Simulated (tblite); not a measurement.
C7H10O (charge +1 and doublet state).
Z-matrix (Å and degrees, GFN2-xTB geometry), rows numbered from 1:
```
C 
C   1  1.4795
C   2  1.3445  1  127.06
C   3  1.4796  2  125.31  1   166.92
C   4  1.5288  3  110.44  2    20.21
C   5  1.5146  4  111.08  3   -45.80
C   2  1.4986  1  112.75  3   179.83
O   7  1.1847  2  124.66  1    28.81
H   1  1.0929  2  109.15  3   134.04
H   1  1.0933  2  111.48  3  -109.21
H   1  1.0880  2  110.88  3    10.28
H   3  1.0844  2  118.58  1   -14.54
H   4  1.0971  3  107.75  2   -99.98
H   4  1.0917  3  110.30  2   144.17
H   5  1.0922  4  110.09  3    76.40
H   5  1.0939  4  109.07  3  -165.27
H   6  1.0931  5  111.28  4   -54.98
H   6  1.0924  5  112.52  4  -178.07
```

Computed with GFN2-xTB (tblite): harmonic, unscaled wavenumbers at the GFN2-xTB geometry, gas phase. Against measured fundamentals such values can be off by several per cent, at times by over 20. One conformer, not necessarily the lowest. Open shells enter through the occupations alone, without spin polarisation, and single modes of such species can be off by tens of per cent.

Harmonic wavenumbers (cm⁻¹): 66.0, 148.1, 177.5, 250.6, 275.1, 292.9, 397.7, 418.0, 522.0, 593.2, 680.0, 723.1, 764.9, 852.0, 861.8, 914.8, 937.1, 949.8, 978.9, 1013.2, 1045.6, 1056.3, 1108.3, 1125.4, 1145.9, 1162.2, 1215.1, 1246.8, 1290.7, 1309.1, 1329.6, 1379.9, 1393.3, 1403.3, 1413.2, 1431.7, 1538.5, 1810.6, 2919.3, 2954.9, 2961.9, 2970.8, 2985.1, 2990.0, 2995.7, 2999.5, 3027.8, 3040.2.

A = 3051, B = 2097, C = 1341 MHz; mass 110.073 u (most abundant isotopes); point group C1, symmetry number 1; spin multiplicity 2.

**Question.** Zero-point energy?

**Answer.** ½Σν̃ = 32534 cm⁻¹ = 93.02 kcal/mol.

**Question.** Give the ideal-gas entropy at 400 K and 1 bar in the rigid-rotor, harmonic-oscillator model (classical rotation).

**Answer.** Translation 41.49, rotation 28.89, vibration 28.07, spin (R ln 2) 1.38: S = 99.8 cal/(mol K).

**Question.** And Cp and H(400 K) − H(0)?

**Answer.** Cp = 42.80 cal/(mol K), of which vibrations give 34.85 (their classical limit is 48 R = 95.4); H(400 K) − H(0) = 9.55 kcal/mol without the zero-point energy, 6.37 from vibrations.

**Question.** How do the functions run with temperature in this model?

**Answer.** 
```tsv
T (K)	S (cal/(mol K))	Cp (cal/(mol K))	H − H(0) (kcal/mol)	G − H(0) (kcal/mol)	ln q(vib)
100	65.0	14.8	1.07	-5.43	0.76
200	77.8	23.2	2.96	-12.60	2.36
300	89.0	32.9	5.76	-20.94	4.17
500	110.3	51.4	14.27	-40.90	8.16
800	138.8	69.3	32.62	-78.39	14.42
1000	155.1	76.9	47.28	-107.80	18.47
```

q(vib) and H(0) count from the zero-point level.

**Question.** Which modes carry the vibrational entropy at 400 K?

**Answer.** 66.0 cm⁻¹: 4.85; 148.1 cm⁻¹: 3.26; 177.5 cm⁻¹: 2.91; 250.6 cm⁻¹: 2.26; 275.1 cm⁻¹: 2.09; 292.9 cm⁻¹: 1.97 cal/(mol K); the other 42 give 10.73 together.

**Question.** Blend soft modes into free rotors: weight 1/[1 + (100 cm⁻¹/ν̃)⁴] for the oscillator and the rest for a rotor with moment μB/(μ + B), μ = h/(8π²ν), B = 10⁻⁴⁴ kg m². What vibrational entropy results?

**Answer.** 26.87 cal/(mol K) in place of 28.07, which changes −T·S at 400 K by +0.48 kcal/mol.

**Question.** What must be added to the electronic energy to get the Gibbs energy at 400 K and 1 bar?

**Answer.** ZPE + [H(400 K) − H(0)] − T·S = 93.02 + 9.55 − 39.93 = 62.64 kcal/mol.

Hindered rotation and anharmonicity are outside this model. Other conformers, if any are populated, would add a mixing term that is left out. The structure is chiral; the term R ln 2 for an equal mix with its mirror image is left out.

The GFN2-xTB harmonic vibrations run behind this (18 atoms in its input) took 0.86 s of wall time on one thread of Arm Neoverse N1. The host was shared with other jobs, which can slow a run.
